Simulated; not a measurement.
All-electron atom: I4+ in [Kr] 4d10 5s2 6s1 (not the ground configuration).

Method: scalar-relativistic Kohn-Sham, r2SCAN, spin-unpolarised, spherical densities, finite nucleus; meta-GGA in the generalised Kohn-Sham scheme; Fermi nuclear charge, rms radius 4.75 fm; computed with a radial shooting solver on a logarithmic mesh with Libxc functionals.

Energy parts (eV):
total: -193545.449
kinetic: 203162.918
electron-nucleus: -465839.187
Hartree: 74028.708
exchange-correlation: -4897.887

Orbitals (lengths in bohr, moments of r in powers of bohr; r(max) is where P^2 peaks; r(90%) holds 90 % of the orbital's charge):
1s: occ. 2; eigenvalue (eV) -33093.30; r(max) 0.01754; <r> 0.02723; r(90%) 0.0490
2s: occ. 2; eigenvalue (eV) -5173.226; r(max) 0.09906; <r> 0.1171; r(90%) 0.181
2p: occ. 6; eigenvalue (eV) -4645.344; r(max) 0.07950; <r> 0.1025; r(90%) 0.167
3s: occ. 2; eigenvalue (eV) -1091.349; r(max) 0.2852; <r> 0.3134; r(90%) 0.460
3p: occ. 6; eigenvalue (eV) -919.1439; r(max) 0.2791; <r> 0.3116; r(90%) 0.467
3d: occ. 10; eigenvalue (eV) -661.6685; r(max) 0.2321; <r> 0.2885; r(90%) 0.453
4s: occ. 2; eigenvalue (eV) -235.1878; r(max) 0.6808; <r> 0.7403; r(90%) 1.07
4p: occ. 6; eigenvalue (eV) -180.8781; r(max) 0.7148; <r> 0.7909; r(90%) 1.15
4d: occ. 10; eigenvalue (eV) -101.1509; r(max) 0.7760; <r> 0.9090; r(90%) 1.38
5s: occ. 2; eigenvalue (eV) -60.8100; r(max) 1.611; <r> 1.757; r(90%) 2.50
5p: occ. 0; eigenvalue (eV) -47.1836; r(max) 1.807; <r> 2.003; r(90%) 2.88
5d: occ. 0; eigenvalue (eV) -29.4875; r(max) 2.393; <r> 2.674; r(90%) 3.90
6s: occ. 1; eigenvalue (eV) -26.7857; r(max) 3.486; <r> 3.583; r(90%) 4.96

The highest occupied level is 6s at -26.786 eV. The configuration is held as typed, so some empty levels lie below it. The density falls to 0.001 e/bohr^3 at r = 4.49 bohr.

Run time: the calculation behind this took 0.08 s (wall time) on one thread (processor not recorded).
